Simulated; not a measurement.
Reaction (formal exchange of groups at a Te–C bond): `[SiH3]C(Cl)(Cl)[TeH]` + `O=CO` → `O=C(O)[TeH]` + `[SiH3]C(Cl)Cl`

Program: an electronic-structure code. Geometries: PBE0-D4/def2-TZVP. ΔE: electronic, gas phase. CBS: MP2 limit from def2 TZ/QZ plus the TZ coupled-cluster correction, frozen cores. This one scheme is used for every species. DFT in def2-TZVPP. HSE06 is defined as in plane-wave codes. def2 core potentials past Kr. For Te outer-core shells are correlated without core-valence functions, which leaves a few kJ/mol of doubt a bond. Each species was taken in one conformer, which may not be the lowest.

| level | ΔE (kJ/mol) | difference from CCSD(T)/CBS |
| --- | --- | --- |
| LDA (SPW92) | -27.7 | -14.9 |
| revPBE-D4 | -24.7 | -11.9 |
| B97M-V | -26.1 | -13.3 |
| PBE0-D4 | -24.0 | -11.2 |
| HSE06-D4 | -24.1 | -11.3 |
| CAM-B3LYP-D4 | -26.6 | -13.8 |
| B2PLYP | -26.1 | -13.3 |
| PBE | -32.9 | -20.1 |
| revPBE | -36.4 | -23.6 |
| r2SCANh | -31.1 | -18.3 |
| HSE06 | -30.6 | -17.8 |
| RPA@PBE/def2-TZVPP | -16.6 | -3.8 |
| CCSD(T)/def2-SVP | -16.5 | -3.7 |
| MP2/def2-TZVPP | -9.2 | 3.6 |
| HF/def2-QZVPP | -33.1 | -20.3 |
| CCSD/CBS(def2) | -15.0 | -2.2 |
| CCSD(T)/CBS | -12.8 | 0 |

Largest T1 diagnostic among the species: 0.016.

In def2-TZVPP, CCSD(T) changes the Hartree–Fock value by +15.6 kJ/mol (the triples alone add +2.3 kJ/mol) and MP2 changes it by +24.0 kJ/mol. Leaving LDA and LC-ωPBE aside and taking each functional with its dispersion term where it has one, the values, not all of them listed here, spread over 11.0 kJ/mol, from r2SCAN-D4 to BHLYP-D4. LDA lies +5.3 kJ/mol from PBE without D4.

CCSD(T)/CBS has its own doubt, a few kJ/mol and more with outer-core shells, so smaller differences from it don't rank the levels.

Wall-clock times of runs on species here (5 to 9 atoms): revPBE-D4/def2-TZVPP single point (4 runs), 1 to 2.5 s each on 2 to 4 threads; CCSD(T)/def2-SVP single point (4 runs), 1.2 to 7.5 s each on 2 to 4 threads; B97M-V/def2-TZVPP single point (4 runs), 3.1 to 8.5 s each on 2 to 4 threads; CCSD(T)/def2-QZVPP single point, 8 min on 2 threads. They ran on various AMD EPYC and Intel Xeon processors. The hosts were shared, and the program was a development build.
